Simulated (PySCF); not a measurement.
## ¹⁹F chemical shifts

- shielding tensors at PBE0/pcSseg-1 (GIAO)
- geometry from GFN2-xTB
- code: PySCF
- single conformer, fast rotation and ring inversion assumed for equivalent nuclei, no relativistic terms, gas phase

Shieldings were converted by a linear fit to measured shifts: ¹⁹F (scatter 6.0 ppm rms, 7.0 ppm with the 5 outliers that the fit left out vs CFCl3, solution or neat liquid, with a term for F on sp3 carbon). Occasional misses reach two or three times the rms, and more in compound classes unlike the fitted ones.

Problem. Give the ¹⁹F shifts of `C#CCC(=C)[SiH2]C=C(F)F`, `CC(C)[SiH2][C@@H](C)F`.

Solution. 
```tsv
compound	environment	δ (ppm)
[CH:1]#[C:2][CH2:3][C:4](=[CH2:5])[SiH2:6][CH:7]=[C:8]([F:9])[F:10]	F10: vinylic fluorine	-54.2
[CH:1]#[C:2][CH2:3][C:4](=[CH2:5])[SiH2:6][CH:7]=[C:8]([F:9])[F:10]	F9: vinylic fluorine	-69.3
CC(C)[SiH2][C@@H](C)F	fluorine on an sp3 carbon	-214.3
```

Problem. Order these by ¹⁹F shift, lowest first.
A. CC(C)[C@H](F)C[SiH3]
B. C[SiH2]CC(C)(C)F
C. C[SiH2][C@@H](C)CCF

Solution. C (-212.5 ppm, fluorine on an sp3 carbon), A (-176.1 ppm, fluorine on an sp3 carbon), B (-145.6 ppm, fluorine on an sp3 carbon).

Timing: 5 timed runs behind this (PBE0/pcSseg-1 NMR shielding; inputs of 18 to 20 atoms) took 34 to 77 s of wall time each (median 70 s), on one thread of Arm Neoverse N1 or Arm Neoverse V1. The hosts were shared, so the times are rough.
